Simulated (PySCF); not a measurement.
**Calculated properties of ZnMe2(tmeda) (`C[N]1(C)CC[N](C)(C)->[Zn]<-1([CH3])[CH3]`)**

Compound: ZnMe2(tmeda), C₈H₂₂N₂Zn (singlet state).
Cartesian coordinates in Å at the PBE0-D3(BJ)/def2-SVP level; atoms count from 1:
```
atom  x, y, z in Å
Zn1    1.120    0.007    0.796
C2     0.522   -0.011    2.707
H3    -0.573    0.000    2.860
H4     0.916    0.857    3.267
H5     0.898   -0.903    3.240
C6     2.730    0.039   -0.395
H7     2.511    0.054   -1.479
H8     3.381   -0.838   -0.228
H9     3.362    0.923   -0.194
N10   -0.348    1.479   -0.255
C11   -1.224    2.078    0.737
C12    0.443    2.496   -0.926
C13   -1.073    0.640   -1.200
C14   -1.468   -0.701   -0.605
N15   -0.316   -1.508   -0.226
C16    0.344   -2.107   -1.372
C17   -0.668   -2.521    0.753
H18   -1.931    2.799    0.277
H19   -0.622    2.603    1.492
H20   -1.798    1.308    1.265
H21   -0.189    3.208   -1.495
H22    1.160    2.022   -1.610
H23    1.018    3.065   -0.182
H24   -0.422    0.480   -2.073
H25   -1.982    1.151   -1.581
H26   -2.122   -1.240   -1.323
H27   -2.072   -0.535    0.300
H28   -0.311   -2.839   -1.887
H29    1.260   -2.618   -1.045
H30    0.649   -1.337   -2.092
H31   -1.404   -3.249    0.355
H32    0.235   -3.073    1.053
H33   -1.080   -2.044    1.652
```

**PBE0-D3(BJ)/def2-SVP geometry optimisation, gas phase (PySCF)**

- Rotational constants A, B, C: 0.935, 0.791, 0.686 GHz

From PBE0/def2-SVPD ground state and vertical TDDFT (core frozen in the response) (PySCF):

* Dipole moment: 4.95 D
* HOMO energy: -5.80 eV
* LUMO energy: 0.34 eV
* HOMO–LUMO gap: 6.14 eV
* Lowest singlet excitation: 5.30 eV (234 nm, f = 0.043)
* Lowest triplet excitation (Tamm–Dancoff): 5.17 eV
* Static isotropic polarisability: 142.9 au
* Electronic spatial extent ⟨r²⟩ about the centre of nuclear charge: 2260 bohr²

**B3LYP/pcSseg-1 (pcSseg-2 on Zn) ground state and GIAO shieldings, non-relativistic (PySCF)**

* 13C chemical shifts (computed TMS as zero) by class: 57.3 (C13/C14), 46.9 (C11/C12/C16/C17), -17.0 (C2/C6) ppm
* 1H chemical shifts (computed TMS as zero) by class: 2.15 (H18/H19/H20/H21/H22/H23/H28/H29/H30/H31/H32/H33), 2.13 (H24/H25/H26/H27), -1.04 (H3/H4/H5/H7/H8/H9) ppm

Monoisotopic mass (most abundant isotopes): 210.1074 u.

The largest Löwdin shares of the HOMO are 0.29 on C6, 0.28 on C2, 0.17 on Zn1 and 0.04 on H7. The polarisability is 21.17 Å³ as a volume (1 au = 0.148185 Å³), or 1.25 au for each of the 114 electrons. No computed singlet falls in the visible range (750 to 380 nm, 1.65 to 3.26 eV); S1 lies 2.04 eV above its blue end. The principal polarisabilities are 139.5, 143.8 and 145.4 au; their mean is the isotropic value. The dipole matches unit charges of opposite sign 1.03 Å apart (1 e·Å = 4.8032 D).

 NMR classes are plain means over equivalent atoms (diastereotopic ones count apart unless rotation or inversion swaps them), as if these changed places fast; in this geometry the members of some classes differ.

For the TDDFT job (PBE0/def2-SVPD), on an Intel Xeon 6975P-C with 2 threads, shared host with 192 logical CPUs at a one-minute load of 71, this took 2.3 min wall, 5.0 min CPU (with the writing of density and orbital grids) and 3.3 GiB of memory at its peak.
